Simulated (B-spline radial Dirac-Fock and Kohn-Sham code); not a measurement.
# Electron momentum distribution of No³⁶⁺: Compton profiles

System: No³⁶⁺, configuration [Kr] 4d10 4f14 5s2 5p4.

Input file task.json (cfg lists n, l and occupation; rrms is the nuclear radius in fm):

```json
{"items": [{
  "Z": 102,
  "q": 36,
  "cfg": [[1, 0, 2], [2, 0, 2], [2, 1, 6], [3, 0, 2], [3, 1, 6], [3, 2, 10], [4, 0, 2], [4, 1, 6], [4, 2, 10], [4, 3, 14], [5, 0, 2], [5, 1, 4]],
  "A": 259,
  "rrms": 5.8989,
  "do": ["scatter"],
  "s": [0.0, 0.07, 0.09, 0.11, 0.13, 0.16, 0.19, 0.23, 0.28, 0.34, 0.41, 0.5, 0.6, 0.73, 0.88, 1.07, 1.3, 1.57, 1.91, 2.31, 2.8, 3.39, 4.11],
  "pz": [0, 0.1, 0.2, 0.3, 0.4, 0.5, 0.6, 0.8, 1.0, 1.2, 1.4, 1.6, 1.8, 2.0, 2.5, 3.0, 4.0, 5.0, 7.0, 10.0, 15.0, 20.0, 30.0, 40.0, 60.0, 100.0],
  "hv_scatter": [1000, 2000, 8047.8, 17479.3, 30000, 50000, 100000, 1000000]
}]}
```

Launch: `python xray_run.py task.json out`

Calculated with a radial atomic solver, using the impulse approximation on configuration-average Dirac-Fock orbitals. pz is in atomic units of momentum; subshell profiles are per electron, for a selection of subshells; open shells are spread over both j values by their weights.

```tsv
pz	J total	J 2p1/2	J 3d3/2	J 4s1/2	J 5p3/2
0	3.037	0.0107	0.0212	0.0951	0.118
0.4	3.027	0.0107	0.0212	0.0944	0.118
0.5	3.021	0.0107	0.0212	0.0939	0.117
0.6	3.014	0.0107	0.0212	0.0934	0.117
0.8	2.995	0.0107	0.0212	0.0921	0.117
1	2.972	0.0107	0.0212	0.0905	0.116
1.2	2.943	0.0107	0.0212	0.0885	0.115
1.4	2.910	0.0107	0.0212	0.0863	0.113
1.6	2.872	0.0107	0.0212	0.0837	0.111
1.8	2.830	0.0107	0.0212	0.0809	0.108
2	2.785	0.0107	0.0212	0.0779	0.104
2.5	2.659	0.0107	0.0212	0.0697	0.0900
3	2.526	0.0107	0.0212	0.0610	0.0731
4	2.274	0.0107	0.0212	0.0437	0.0398
5	2.068	0.0107	0.0212	0.0293	0.0202
7	1.714	0.0107	0.0211	0.0138	0.0140
10	1.173	0.0106	0.0204	0.0106	0.00708
15	0.6177	0.0103	0.0172	0.00629	0.00171
20	0.3613	0.00977	0.0123	0.00177	0.00124
30	0.1491	0.00783	0.00454	0.00102	0.000164
40	0.07384	0.00558	0.00142	0.000485	0.000120
60	0.02499	0.00237	0.000152	4.76e-05	5.48e-05
100	0.006313	0.000433	4.76e-06	2.80e-05	5.16e-06
```

J(0) = 3.037. The 5s1/2 subshell gives the largest part, 11 %.

Mean momentum ⟨p⟩ by subshell (a.u.): 1s1/2 138, 2s1/2 48.9, 2p1/2 62.8, 2p3/2 46.7, 3s1/2 23.7, 3p1/2 28.2, 3p3/2 23.4, 3d3/2 28.0, 3d5/2 26.7, 4s1/2 12.9, 4p1/2 14.5, 4p3/2 12.6, 4d3/2 14.3, 4d5/2 13.8, 4f5/2 15.4, 4f7/2 15.1, 5s1/2 7.59, 5p1/2 8.27, 5p3/2 7.53.
